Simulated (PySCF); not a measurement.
Geometries of 2 isomers of C4H9NO2, from PBE0-D3(BJ)/def2-SVP geometry optimisation, gas phase (PySCF). One conformer each, no zero-point energy, no frequencies.

Problem. Which isomer lies lower at this level?
A.
```xyz
16
angstrom
C     -2.375    0.098    0.441
C     -1.311   -0.840   -0.073
O     -0.065   -0.198   -0.006
C      1.003   -0.967   -0.470
C      2.318   -0.208   -0.379
N      2.203    1.039    0.124
O      3.356   -0.721   -0.741
H     -3.365   -0.378    0.393
H     -2.402    1.018   -0.161
H     -2.174    0.376    1.486
H     -1.527   -1.138   -1.119
H     -1.290   -1.773    0.525
H      0.869   -1.263   -1.530
H      1.124   -1.903    0.109
H      1.294    1.383    0.403
H      3.032    1.608    0.219
```
B.
```xyz
16
angstrom
C      2.104    0.751    0.209
N      0.721    0.406    0.033
C      0.065   -0.433    0.868
O      0.555   -0.971    1.842
C     -1.380   -0.699    0.454
O     -1.902    0.240   -0.442
C     -2.374    1.404    0.179
H      2.444    0.279    1.140
H      2.244    1.841    0.289
H      2.728    0.379   -0.620
H      0.193    0.750   -0.761
H     -1.979   -0.783    1.378
H     -1.405   -1.682   -0.043
H     -1.580    1.928    0.744
H     -3.204    1.182    0.876
H     -2.747    2.074   -0.607
```

Solution. A. That is 2-ethoxyacetamide (`CCOCC(N)=O`), 6.6 kcal/mol below the other.

```
    SMILES                         atoms numbered as above      E (Eh)  relative (kcal/mol)  relative (kJ/mol)  dipole (D)
CCOCC(N)=O  [CH3:1][CH2:2][O:3][CH2:4][C:5]([NH2:6])=[O:7]  -362.38575                  0.0                0.0        3.78
CNC(=O)COC   [CH3:1][NH:2][C:3](=[O:4])[CH2:5][O:6][CH3:7]  -362.37516                  6.6               27.8        3.10
```

Run times: of two timed runs behind this (PBE0-D3(BJ)/def2-SVP geometry optimisation; inputs of 16 atoms), the shorter took 38 s of wall time and the longer 56 s, on one thread (processor not recorded).
